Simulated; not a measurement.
ZnMeEt (C3H8Zn). Charge 0, multiplicity 1. Geometry relaxed at r2SCAN-D4/def2-SVP.

Cartesian coordinates in Å:
```
Zn 0.237 -0.710 0.385
C 1.699 -1.861 0.925
H 2.390 -1.347 1.615
H 2.294 -2.199 0.059
H 1.334 -2.766 1.442
C -1.237 0.442 -0.154
C -0.825 1.712 -0.908
H -1.816 0.712 0.749
H -1.935 -0.153 -0.774
H -1.695 2.331 -1.192
H -0.162 2.356 -0.306
H -0.282 1.484 -1.841
```

Task: Estimate the harmonic wavenumbers at RKS r2SCAN-D4/def2-SVP (unscaled). Is this a minimum?

Result: 13, 89, 119, 227, 242, 492, 578, 593, 644, 664, 924, 955, 1028, 1188, 1202, 1244, 1387, 1426, 1426, 1427, 1472, 1483, 3005, 3012, 3022, 3060, 3084, 3104, 3123, 3124 cm⁻¹. Yes, no mode is imaginary beyond noise. Zero-point energy 259.3 kJ/mol. Hardware: 4 threads of Arm Neoverse V1 on a shared host. Wall time 94 s.
